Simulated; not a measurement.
Consider the formal exchange of groups at the Si–S bond: `C[Si]SC` + `CC(F)S` → `C[Si]S` + `CSC(C)F`.

Program: an electronic-structure code. Geometries: PBE0-D4/def2-TZVP. ΔE: electronic, gas phase. CBS: MP2 limit from def2 TZ/QZ plus the TZ coupled-cluster correction, frozen cores. This one scheme is used for every species. Functionals use def2-TZVPP. One conformer a species, not always the lowest.

`C[Si]SC`:

```xyz
10

C     0.178   -1.907    1.229
Si   -0.657   -0.911   -0.161
S     0.517    0.828    0.047
C    -0.148    1.939   -1.221
H     1.016   -1.427    1.737
H     0.515   -2.864    0.815
H    -0.588   -2.156    1.973
H     0.649    2.203   -1.915
H    -0.521    2.844   -0.742
H    -0.960    1.451   -1.763
```

`CC(F)S`:

Z-matrix (Å, degrees):
```
C
C 1 1.506
H 1 1.090 2 110.4
H 1 1.092 2 110.3 3 120.3
H 1 1.092 2 109.7 3 -120.3
F 2 1.384 1 108.6 3 176.4
S 2 1.800 1 114.3 3 -59.2
H 2 1.094 1 111.4 3 58.9
H 7 1.344 2 96.1 1 -45.3
```

`C[Si]S`:

Cartesian coordinates in Å:
```
C 0.284 -0.667 -0.802
Si 0.487 -0.217 1.033
S -0.773 1.500 0.980
H 0.046 0.160 -1.474
H -0.538 -1.393 -0.860
H 1.178 -1.182 -1.165
H -0.684 1.798 2.288
```

`CSC(C)F`:

Cartesian coordinates in Å:
```
C 0.914 -1.386 0.740
S 1.270 0.373 0.862
C -0.255 1.094 0.248
C -0.707 0.615 -1.107
F -1.294 0.890 1.147
H -0.028 -1.621 1.235
H 0.901 -1.735 -0.292
H 1.721 -1.894 1.269
H -0.047 2.169 0.236
H -0.929 -0.453 -1.088
H 0.068 0.802 -1.851
H -1.615 1.146 -1.398
```

```csv
level,ΔE (kcal/mol),difference from CCSD(T)/CBS
PBE-D4,-0.3,0.7
ωB97M-V,-1.4,-0.4
PBE,-0.1,0.9
r2SCAN,-0.7,0.3
PBE0,-0.5,0.5
HF/def2-TZVPP,-1.3,-0.3
MP2/def2-TZVPP,-1.0,0.0
SCS-MP2/def2-TZVPP,-1.0,0.0
HF/def2-QZVPP,-1.3,-0.3
SCS-MP2/def2-QZVPP,-0.9,0.1
CCSD(T)/CBS,-1.0,0
```

Largest T1 diagnostic among the species: 0.014.

CCSD(T)/CBS has its own doubt, a few kJ/mol and more with outer-core shells, so smaller differences from it don't rank the levels.

Wall times of runs on species here (7 to 12 atoms): PBE-D4/def2-TZVPP single point (4 runs), 2.2 to 7 s each on 2 to 4 threads; B97M-V/def2-TZVPP single point (2 runs), 7 to 17 s each on 2 threads; CCSD(T)/def2-QZVPP single point, 21 s on one NVIDIA H100 GPU, with 2 threads; PBE0-D4/def2-TZVP vibrational analysis (2 runs), 64 s to 4.3 min each on 2 threads. They ran on various AMD EPYC, Arm Neoverse and Intel Xeon processors (where recorded). Some hosts and some GPUs were shared, and the program was a development build.
